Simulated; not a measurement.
The numbers below are computed, except where a source is named.
All-electron atom: neutral tin in [Kr] 4d10 5s2 5p2. Level of theory: scalar-relativistic Kohn-Sham, BLYP, spin-polarised, spherical densities, point nucleus; open shells are filled with parallel spins first (spin-orbit coupling, left out, can overturn this in heavy ions) (a radial shooting solver on a logarithmic mesh with Libxc functionals).

Unscreened Slater integrals over Kohn-Sham orbitals (eV). They are taken over the spin-up orbitals.

integral     value
F0(5p,5p)   7.6747
F2(5p,5p)   3.9942
F0(5p,5s)   8.6691
G1(5p,5s)   5.3750
F0(5p,4d)   9.8888
F2(5p,4d)   2.3428
G1(5p,4d)  0.80660
G3(5p,4d)  0.68570
F0(5p,4p)   10.045
F2(5p,4p)   1.8075
G0(5p,4p)  0.31756
G2(5p,4p)  0.39942
F0(5s,5s)   10.246
F0(5s,4d)   12.679
G2(5s,4d)   1.7022
F0(5s,4p)   12.999
G1(5s,4p)  0.77304
F0(4d,4d)   22.382
F2(4d,4d)   11.164
F4(4d,4d)   7.3274
F0(4d,4p)   24.624
F2(4d,4p)   12.281
G1(4d,4p)   15.562
G3(4d,4p)   9.5549
F0(4p,4p)   27.633
F2(4p,4p)   14.477

Derived for the open shells (J is the average intra-shell exchange parameter used in DFT+U). 5p: J = F2/5 = 0.7988 eV.

Run time: the run behind this took 0.28 s of wall time on one thread (processor not recorded).
